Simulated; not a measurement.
Reactions of BBrClH3Si, SMILES `B[SiH](Cl)Br`.

Isolated molecules relaxed with PBE0-D4/def2-TZVP; ΔE leaves out vibrations. CCSD(T)/CBS is the MP2 limit (def2-TZVPP, def2-QZVPP) plus CCSD(T) − MP2 in def2-TZVPP, frozen cores. This one scheme is used for every species. Elements past krypton have def2 core potentials. For Br, Ge, Sn outer-core shells are correlated without core-valence functions, which leaves a few kJ/mol of doubt a bond. Scalar relativity is left out up to krypton. Each species was taken in one conformer, which may not be the lowest. Close contacts that the SMILES don't draw, and that count in the energies: Br···B 2.50 Å in `B[SiH](Cl)Br`; Br···B 2.40 Å in `B[SiH](Br)N=C`; Cl···B 2.18 Å in `B[SiH](N)Cl`.

Order these by ΔE at CCSD(T)/CBS, lowest first. (Estimate.)
A. `B[SiH](Cl)Br` + `CO[CH2][AlH2]` → `BO[CH2][AlH2]` + `C[SiH](Cl)Br`
B. `B[SiH](Cl)Br` + `C[NH][ZnH]` → `B[N](C)[ZnH]` + `Cl[SiH2]Br`
C. `B[SiH](Cl)Br` + `C=[N][SnH3]` → `B[SiH](Br)N=C` + `[Cl][SnH3]`
D. `B[SiH](Cl)Br` + `CB(N)Cl` → `BB(C)Cl` + `N[SiH](Cl)Br`
E. `B[SiH](Cl)Br` + `[GeH3][SnH3]` → `B[SiH](Cl)[SnH3]` + `[GeH3][Br]`
F. `B[SiH](Cl)Br` + `[NH2][Sn][OH]` → `B[SiH](N)Cl` + `[OH][Sn][Br]`
G. `B[SiH](Cl)Br` + `OCCO` → `BOCCO` + `Cl[SiH2]Br`
H. `B[SiH](Cl)Br` + `COC(O)S` → `BSC(O)OC` + `Cl[SiH2]Br`

A (-2.75 eV), B (-1.91 eV), G (-1.67 eV), H (-1.36 eV), F (-0.71 eV), C (-0.57 eV), E (+0.32 eV), D (+0.58 eV).

Largest T1 diagnostic: 0.017, for `[NH2][Sn][OH]`.

Wall times of runs on species here (4 to 13 atoms): PBE0-D4/def2-TZVPP single point (23 runs), 0.85 to 4.2 s each on 2 to 4 threads, plus one NVIDIA H100 GPU for one of the runs; PBE0-D4/def2-TZVP vibrational analysis (18 runs), 15 s to 3.2 min each on 2 to 4 threads. They ran on various AMD EPYC, Arm Neoverse and Intel Xeon processors (where recorded). Some hosts and some GPUs were shared with other jobs. The program was a development build.
